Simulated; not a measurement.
Consider the formal exchange of groups at a C–C bond: `[SiH3]C[CH2][GeH3]` + `[CH3][AlH2]` → `[CH3][AlH][CH2][GeH3]` + `C[SiH3]`.

Calculated with an electronic-structure code (gas phase, PBE0-D4/def2-TZVP geometries, no zero-point term in ΔE). CCSD(T)/CBS adds triple-zeta CCSD(T) − MP2 to the extrapolated MP2 energy (def2 sets, frozen cores). This one scheme is used for every species. DFT in def2-TZVPP. B3LYP here is the variant with VWN-RPA as its local correlation; programs differ in this. For Ge outer-core shells are correlated without core-valence functions, which leaves a few kJ/mol of doubt a bond. Scalar relativity is left out up to krypton. Each species was taken in one conformer, which may not be the lowest.

`[SiH3]C[CH2][GeH3]`:

```xyz
14

Si   -0.164    1.266   -1.928
C     0.188   -0.148   -0.740
C    -0.192    0.187    0.703
Ge    0.166   -1.285    1.949
H     0.600    2.476   -1.518
H     0.218    0.911   -3.322
H    -1.615    1.601   -1.902
H     1.251   -0.401   -0.812
H    -0.356   -1.033   -1.089
H    -1.255    0.437    0.777
H     0.356    1.066    1.056
H     1.666   -1.637    1.914
H    -0.635   -2.530    1.521
H    -0.226   -0.910    3.390
```

`[CH3][AlH2]`:

Cartesian coordinates in Å:
```
C 0.671 -0.567 -0.169
Al -0.801 0.650 0.224
H 0.329 -1.578 -0.406
H 1.221 -0.207 -1.047
H 1.394 -0.628 0.649
H -2.235 0.424 -0.425
H -0.581 1.906 1.174
```

`[CH3][AlH][CH2][GeH3]`:

Z-matrix (Å, degrees):
```
C
Al 1 1.951
H 1 1.095 2 111.3
H 1 1.093 2 113.2 3 122.0
H 1 1.096 2 110.3 3 -117.5
C 2 1.949 1 121.0 3 -128.8
H 2 1.592 1 120.1 3 53.5
Ge 6 1.957 2 112.6 1 -80.1
H 6 1.095 2 111.0 1 38.8
H 6 1.094 2 111.5 1 159.4
H 8 1.540 6 111.9 2 -177.5
H 8 1.543 6 110.4 2 -57.0
H 8 1.542 6 110.1 2 61.8
```

`C[SiH3]`:

Z-matrix (Å, degrees):
```
C
Si 1 1.871
H 1 1.092 2 110.8
H 1 1.092 2 110.8 3 -120.0
H 1 1.092 2 110.8 3 120.0
H 2 1.488 1 110.7 3 -179.9
H 2 1.488 1 110.7 3 -59.9
H 2 1.488 1 110.7 3 60.1
```

| level | ΔE (kcal/mol) | difference from CCSD(T)/CBS |
| --- | --- | --- |
| r2SCAN-D4 | -18.4 | -1.4 |
| PBE0-D4 | -17.1 | -0.1 |
| B3LYP-D4 | -16.7 | 0.3 |
| ωB97X-V | -16.3 | 0.7 |
| r2SCAN | -18.5 | -1.5 |
| B3LYP | -17.4 | -0.4 |
| HF/def2-TZVPP | -16.2 | 0.8 |
| MP2/def2-TZVPP | -17.3 | -0.3 |
| CCSD/def2-TZVPP | -16.7 | 0.3 |
| CCSD(T)/def2-TZVPP | -16.8 | 0.2 |
| HF/def2-QZVPP | -16.3 | 0.7 |
| MP2/def2-QZVPP | -17.4 | -0.4 |
| SCS-MP2/def2-QZVPP | -16.7 | 0.3 |
| HF/CBS(def2) | -16.3 | 0.7 |
| MP2/CBS(def2) | -17.5 | -0.5 |
| CCSD/CBS(def2) | -16.9 | 0.1 |
| CCSD(T)/CBS | -17.0 | 0 |

Largest T1 diagnostic among the species: 0.011.

The D4 term adds +0.7 kcal/mol with B3LYP and +0.4 kcal/mol with PBE0; it sums over pairs of atoms, weighted by their polarisabilities, and B3LYP, whose exchange is more repulsive, gets the larger term.

CCSD(T)/CBS has its own doubt, a few kJ/mol and more with outer-core shells, so smaller differences from it don't rank the levels.

Wall-clock times of runs on species here (7 to 14 atoms): PBE0-D4/def2-TZVPP single point (4 runs), 0.7 to 4.4 s each on 2 to 4 threads, plus one NVIDIA H100 GPU for one of the runs; r2SCAN-D4/def2-TZVPP single point (4 runs), 1.4 to 7 s each on 2 to 4 threads, plus one NVIDIA H100 GPU for one of the runs; wB97X-V/def2-TZVPP single point (4 runs), 2.1 to 11 s each on 2 to 4 threads, plus one NVIDIA H100 GPU for one of the runs; PBE0-D4/def2-TZVP relaxation (4 runs), 2.9 to 62 s each on 2 to 4 threads, plus one NVIDIA H100 GPU for one of the runs; MP2/def2-QZVPP single point (2 runs), 4.9 to 34 s each on 2 to 4 threads, plus one NVIDIA H100 GPU for one of the runs; CCSD(T)/def2-QZVPP single point, 6.2 min on 2 threads. They ran on various AMD EPYC and Arm Neoverse processors (where recorded). Some hosts and some GPUs were shared with other jobs. The program was a development build.
